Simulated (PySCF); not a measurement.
# TDDFT excited states: C4H8O2SSi

C4H8O2SSi.
InChI=1S/C4H8O2SSi/c1-2-3-5-4(7)6-8/h2H,1,3H2,8H3

Level of theory: TDDFT B3LYP/def2-SVPD, vertical, gas phase, core orbitals frozen in the response (PySCF 2.14.0, density-fitted response routines). One conformer (not necessarily the lowest) at the GFN2-xTB geometry, without solvent, vibrations or thermal averaging. Torsions of this conformer, `[CH2:1]=[CH:2][CH2:3][O:4][C:5](=[S:6])[O:7][SiH3:8]`: C1–C2–C3–O4 -133°, C2–C3–O4–C5 -175°, C3–O4–C5–S6 1°, O4–C5–O7–Si8 -1°.

Q: What does the calculation give for the low-lying excited states?

A: 

| state | E (eV) | λ (nm) | f | \|μ\| (D) | main configurations (H = HOMO, L = LUMO) |
| --- | --- | --- | --- | --- | --- |
| S1 | 3.81 | 325.6 | 0.0001 | 0.09 | H→L (100%) |
| S2 | 5.07 | 244.4 | 0.034 | 1.33 | H→L+1 (97%) |
| S3 | 5.29 | 234.6 | 0.0010 | 0.22 | H→L+2 (90%) |
| S4 | 5.76 | 215.1 | 0.177 | 2.84 | H-1→L (63%), H→L+3 (25%) |
| S5 | 5.85 | 211.8 | 0.0039 | 0.42 | H-1→L+1 (91%) |
| S6 | 5.96 | 207.9 | 0.136 | 2.45 | H→L+3 (68%), H-1→L (22%) |
| S7 | 6.06 | 204.7 | 0.0055 | 0.49 | H-1→L+2 (91%) |
| S8 | 6.16 | 201.2 | 0.0035 | 0.39 | H-2→L (98%) |

Triplets (Tamm–Dancoff): T1 3.49 eV, H→L (99%); T2 3.88 eV, H-1→L (98%); T3 4.51 eV, H-2→L+1 (73%), H-2→L+2 (11%), H→L+1 (10%).

The lowest singlet comes at 326 nm (367 kJ/mol) in the ultraviolet; it is dark (f under 0.0005); its leading configuration is HOMO→LUMO (100%). The most intense listed level is S4 at 5.76 eV (215 nm, f = 0.177), 1.95 eV above S1. S1 has the pattern of n→π* at C=S. Weighted by f, the mean energy of these states is 5.78 eV. Of the 8 states listed, 3 reach f = 0.01 and 1 stays under 0.0005. Orbital energies (eV): HOMO-3 -9.46, HOMO-2 -7.98, HOMO-1 -7.15, HOMO -6.32, LUMO -1.12, LUMO+1 -0.59, LUMO+2 -0.35. The window holds the lowest 8 singlets.

Hardware: Arm Neoverse V2, one thread, shared host with 96 logical CPUs at a one-minute load of 29. Cost: 51 s wall (with the writing of density and orbital grids), 0.96 GiB resident at most.
